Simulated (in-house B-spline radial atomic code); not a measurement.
**OEP/ALDAx excitations of Bh⁷⁺**

Method: OEP/ALDAx. Computed with a B-spline radial code for spherical atoms: linear response of the closed shell [Rn] 5f14 with the adiabatic LDA exchange kernel on the exchange-only optimised effective potential; scalar-relativistic (spin-free one-electron X2C), finite nucleus, no spin-orbit coupling, no double excitations, S, P, D and F terms only; shells from n = 4 respond. Only terms of natural parity with L up to 3 were computed.

Spin-orbit coupling is strong here, so these LS terms don't match observed levels.

Command:
```bash
python run_td.py task.json out
```
Settings (radii: box in bohr, nucleus in fm):
```
Z                        107
electrons                100
configuration            [Rn] 5f14
hamiltonian              x2c
method                   oep
box_radius               12.81
rms_radius               5.97332
intervals                100
```

Run time, properties included: 21 s on 1 thread of Arm Neoverse N1, on a shared host.

The lowest states, in the order of their Tamm-Dancoff energies; the method's threshold (minus the highest occupied level) is 134.78 eV. Labels give the largest channel, * marks a mixed state, and oscillator strengths are full-response dipole values. Semilocal kernels can invert the small singlet-triplet splittings of Rydberg terms. Energies in eV:

| state | full response | Tamm-Dancoff | oscillator strength |
| --- | --- | --- | --- |
| 5f → 6d 3P | 42.23 | 42.29 | - |
| 5f → 6d 3F | ? | ? | - |
| 5f → 6d 1F | 43.66 | 43.68 | - |
| 5f → 6d 1P | 44.84 | 44.98 | 0.0695 |
| 6p → 6d 3P | 46.43 | 46.48 | - |
| 6p → 6d 3F | 46.91 | 46.95 | - |
| 6p → 6d 1F | 49.06 | 49.13 | - |
| 5f → 7s 3F | 50.16 | 50.16 | - |
| 5f → 7s 1F | 50.42 | 50.43 | - |
| 6p → 7s 3P | ? | ? | - |

(1) Where does 6p → 7s 3P lie?

(2) Where does 5f → 6d 3F lie?

(3) How large is the singlet-triplet splitting of 5f → 6d (F terms) in Tamm-Dancoff?

(4) What polarisabilities and dispersion coefficient does the method give?

## Answers

(1) At 54.52 eV in full response, 54.53 eV in Tamm-Dancoff.

(2) At 42.87 eV in full response, 42.89 eV in Tamm-Dancoff.

(3) 0.794 eV, from the unrounded values.

(4) Dipole 2.424 bohr³, quadrupole 2.843 bohr⁵, C6 12.47 hartree·bohr⁶ for two such species.
